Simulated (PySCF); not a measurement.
# Polarisability and C₆ of At⁺ (astatine, charge +1)

[Xe] 4f14 5d10 6s2 6p4, high-spin 3P determinant. All numbers are calculated (PySCF 2.14, the spin-free X2C one-electron Hamiltonian (Gaussian nucleus), in aug-cc-pVQZ-DK3). Coupled (time-dependent) response in atomic units; α is the mean over directions.

```tsv
method	mean α (bohr³)	α xx, yy, zz	C₆ (like pair)	S(−4)
UHF	23.58	22.74, 25.24, 22.74	232.9	96.12
```

S(−4) is the Cauchy moment in α(ω) = α(0) + S(−4) ω² + …

Spin-orbit coupling is absent.

α(iu) at UHF:

```json
{"u (hartree)": "0", "α(iu) (bohr³)": "23.58"}
{"u (hartree)": "0.0500", "α(iu) (bohr³)": "23.34"}
{"u (hartree)": "0.100", "α(iu) (bohr³)": "22.66"}
{"u (hartree)": "0.200", "α(iu) (bohr³)": "20.37"}
{"u (hartree)": "0.300", "α(iu) (bohr³)": "17.57"}
{"u (hartree)": "0.500", "α(iu) (bohr³)": "12.56"}
{"u (hartree)": "0.750", "α(iu) (bohr³)": "8.457"}
{"u (hartree)": "1.00", "α(iu) (bohr³)": "6.060"}
{"u (hartree)": "1.50", "α(iu) (bohr³)": "3.635"}
{"u (hartree)": "2.00", "α(iu) (bohr³)": "2.486"}
{"u (hartree)": "3.00", "α(iu) (bohr³)": "1.415"}
{"u (hartree)": "5.00", "α(iu) (bohr³)": "0.6435"}
```

A single London oscillator, α(iu) = α/(1 + u²/ω²), gives C₆ = (3/4) ω α². Matching the computed C₆ needs ω = 4 × 232.9 / (3 × 23.58²) = 0.558 hartree.

For an ion, C₆ is the dispersion term alone; charge-induced terms of lower order in 1/R come first.

The components differ because the open shell of this determinant is not spherical; for a pure term their mean is the scalar polarisability.

Spin-orbit coupling is strong in this species (close to jj coupling), so the high-spin LS determinant is a model state, not a physical level.
